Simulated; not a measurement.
Gas-phase electronic energies from the program, PBE0-D4/def2-TZVP geometries. CCSD(T)/CBS is the MP2 limit (def2-TZVPP, def2-QZVPP) plus CCSD(T) − MP2 in def2-TZVPP, frozen cores. This one scheme is used for every species. Functionals use def2-TZVPP. B3LYP here is the variant with VWN-RPA as its local correlation; programs differ in this. Each species was taken in one conformer, which may not be the lowest.

`OB[SiH](O)F` + `C=N` → `C=N[SiH](O)F` + `BO`  (cleavage of the Si–B bond)

| level | ΔE (kJ/mol) | difference from CCSD(T)/CBS |
| --- | --- | --- |
| B3LYP-D4 | -85.9 | -0.5 |
| r2SCAN0-D4 | -90.1 | -4.7 |
| BLYP | -77.9 | 7.5 |
| r2SCAN | -86.9 | -1.5 |
| B3LYP | -83.5 | 1.9 |
| BHLYP | -92.0 | -6.6 |
| LC-ωPBE | -78.9 | 6.5 |
| MP2/def2-SVP | -85.5 | -0.1 |
| CCSD(T)/def2-SVP | -75.8 | 9.6 |
| HF/def2-TZVPP | -99.5 | -14.1 |
| CCSD(T)/CBS | -85.4 | 0 |

Largest T1 diagnostic among the species: 0.014.

In def2-TZVPP, CCSD(T) changes the Hartree–Fock value by +15.2 kJ/mol (the triples alone add +0.9 kJ/mol) and MP2 changes it by +5.9 kJ/mol. Leaving LDA and LC-ωPBE aside and taking each functional with its dispersion term where it has one, the values, not all of them listed here, spread over 21.5 kJ/mol, from BHLYP-D4 to PBE-D4. LDA lies −8.0 kJ/mol from PBE without D4. From BLYP to BHLYP (50 % exact exchange), in def2-TZVPP and without D4, ΔE moves by −14.1 kJ/mol.

CCSD(T)/CBS has its own doubt, a few kJ/mol and more with outer-core shells, so smaller differences from it don't rank the levels.

Wall times of runs on species here (5 to 9 atoms): PBE-D4/def2-TZVPP single point (4 runs), 0.75 to 6 s each; B3LYP-D4/def2-TZVPP single point (4 runs), 0.85 to 11 s each; PBE0-D4/def2-TZVP relaxation (4 runs), 3.9 s to 6.6 min each; CCSD(T)/def2-TZVPP single point (4 runs), 2.5 s to 3.2 min each. They ran on 2 threads of Arm Neoverse V1 or Intel Xeon Platinum 8259CL (where recorded). Some hosts were shared, and the program was a development build.
